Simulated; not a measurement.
Results of a calculation; reference values are marked as such.
Kinetic energies: the exact non-interacting value of the Kohn-Sham orbitals and orbital-free approximations, in hartree. Species: Ar11+ [He] 2s2 2p3; Br2+ [Ar] 3d10 4s2 4p3; He+ 1s1; Ba [Xe] 6s2; Re+ [Xe] 4f14 5d5 6s1. Code: a radial shooting solver on a logarithmic mesh with Libxc functionals. Model: non-relativistic Kohn-Sham, exchange-only B88, spin-polarised, spherical densities, point nucleus. Every spin shell is full or empty, so the densities are truly spherical. Functionals are evaluated on that one density, not self-consistently.

functional        Ar11+     Br2+      He+       Ba      Re+
exact           453.127  2571.38  1.99513  7883.56  15784.8
Thomas-Fermi     415.95   2418.4   1.8226   7477.2    15035
von Weizsacker   320.62   1204.5   1.9951   3157.2   5715.0
TF + vW          736.57   3622.9   3.8178    10634    20750
TF + vW/9        451.58   2552.2   2.0443   7828.0    15670
TF + vW/5        480.08   2659.3   2.2217   8108.7    16178
LC94             453.37   2571.8   2.0348   7886.2    15782
APBEK            453.65   2573.8   2.0320   7889.9    15787
revAPBEK         455.97   2579.4   2.0498   7903.1    15809
Perdew 92        451.65   2552.5   2.0447   7828.7    15672
Thakkar          452.91   2558.7   2.0391   7832.8    15660
Pearson          441.44   2543.0   1.9438   7811.2    15645
LKT              626.28   3138.3   3.2357   9329.1    18355
PG1              598.31   3019.5   3.0885   9016.3    17789
DePristo-Kress   451.10   2568.9   2.0458   7872.3    15749
Ernzerhof        457.32   2561.2   2.1202   7848.4    15705

Cost: 5 timed runs behind this took 0.08 to 0.42 s of wall time each (median 0.26 s), on one thread (processor not recorded).
